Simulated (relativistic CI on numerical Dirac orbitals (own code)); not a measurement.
**Mc XVI: q coefficients and field-shift factors**

Calculated at this level of theory: Dirac-Coulomb-Breit CI, KLI orbitals optimised for each configuration, derivatives by finite differences, unscaled Slater integrals, QED left out (own radial code, finite nucleus).

CI space (outside the closed core [Xe] 4f14 5d10): 5f¹⁴6s²6p⁶, 5f¹⁴6s²6p⁵6d, 5f¹⁴6s²6p⁵6f, 5f¹⁴6s6p⁶6d, 5f¹⁴6s²6p⁵7s, 5f¹³6s²6p⁶6d. Double excitations out of closed p, d and f shells are left out; levels of such configurations are missing from the list, as are those of other unlisted configurations, and high levels can miss mixing partners.

With x = (α/α₀)² − 1 an excitation energy changes as ω = ω₀ + qx; K = 2q/ω₀ is the relative enhancement. Terms are leading LS components, so labels can repeat. The field-shift factor is F = δν/δ⟨r²⟩ for the transition from the lowest level.

Lowest level 5f¹⁴6s²6p⁶ ¹S0.

```csv
Level,ω₀ (cm⁻¹),q (cm⁻¹),K,F (GHz/fm²)
5f¹⁴6s²6p⁵6d ³P°0,463221,24490,0.106,221
5f¹⁴6s²6p⁵6d ³P°1,478647,28880,0.121,229
5f¹⁴6s²6p⁵6d ³F°3,489787,25480,0.104,221
5f¹⁴6s²6p⁵6d ³D°2,493574,25710,0.104,225
5f¹⁴6s²6p⁵6d ³F°4,539541,78630,0.291,299
5f¹⁴6s²6p⁵6d ¹D°2,546830,77660,0.284,310
5f¹⁴6s²6p⁵6d ³D°3,564151,77590,0.275,304
5f¹⁴6s²6p⁵6d ¹P°1,619922,68890,0.222,379
5f¹⁴6s²6p⁵7s ³P°2,773435,-416800,-1.08,4420
5f¹⁴6s²6p⁵7s ¹P°1,786094,-388800,-0.989,4150
5f¹³6s²6p⁶6d ³P°2,892424,-275400,-0.617,529
5f¹³6s²6p⁶6d ³H°5,901206,-277300,-0.615,529
5f¹³6s²6p⁶6d ³F°3,909121,-276400,-0.608,530
```

At this charge energies of transitions that change n are usually good to better than 1 %, and those within a shell (Δn = 0) to a few per cent. Levels and lines within the n = 5 or 6 shells can be off by up to 10 % or somewhat more, and those that change n by about 2 %, since core polarisation is missing.
